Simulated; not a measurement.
Reactions of `BC[SiH]1CC1`.

Computed with an electronic-structure code on PBE0-D4/def2-TZVP structures; ΔE is electronic, products minus reactants. CCSD(T)/CBS is the MP2 limit (def2-TZVPP, def2-QZVPP) plus CCSD(T) − MP2 in def2-TZVPP, frozen cores. This one scheme is used for every species, atoms too. Functionals use def2-TZVPP. No spin–orbit coupling; open shells (•) take unrestricted orbitals. Spin–orbit coupling would lower the free atoms: a little for B, C, Si. Each species was taken in one conformer, which may not be the lowest.

```tsv
reaction	B2PLYP (kJ/mol)	ωB97X-V (kJ/mol)
`BC[SiH]1CC1` → B• + 3 C• + 9 H• + Si•	5161	5230
`BC[SiH]1CC1` + `ClC[SiH2]Cl` → `Cl[SiH]1CC1` + `BCC[SiH2]Cl`	-94	-96
`BC[SiH]1CC1` + `C#CF` → `F[SiH]1CC1` + `BCC#C`	-226	-217
`BC[SiH]1CC1` + H–F → `FC[SiH]1CC1` + BH₃	135	131
`BC[SiH]1CC1` → `CC1([SiH3])BC1`	42	37
`BC[SiH]1CC1` + `N[SiH3]` → `BCN[SiH3]` + `C1C[SiH2]1`	98	95
`BC[SiH]1CC1` + CH₃SH → `CS[SiH]1CC1` + `BC`	-43	-42
`BC[SiH]1CC1` + SiH₄ → `[SiH3]C[SiH]1CC1` + BH₃	28	25
`BC[SiH]1CC1` + PH₃ → `P[SiH]1CC1` + `BC`	-11	-10
`BC[SiH]1CC1` → `BC(=C)[SiH2]C`	-43	-28
```

**Question.** Give the CCSD(T)/CBS values in the same order. (An estimate is asked.)

**Answer.** Computed: 5200, -93, -225, 150, 43, 104, -40, 26, -8, -37 kJ/mol.

Largest T1 diagnostic: 0.014, for B•.

Wall times of runs on species here (2 to 15 atoms): PBE0-D4/def2-TZVPP single point (22 runs), 0.15 to 7.5 s each; PBE0-D4/def2-TZVP vibrational analysis (19 runs), 1.2 s to 8.7 min each. They ran on 2 to 4 threads of various AMD EPYC, Arm Neoverse and Intel Xeon processors (where recorded). Some hosts were shared with other jobs. The program was a development build.
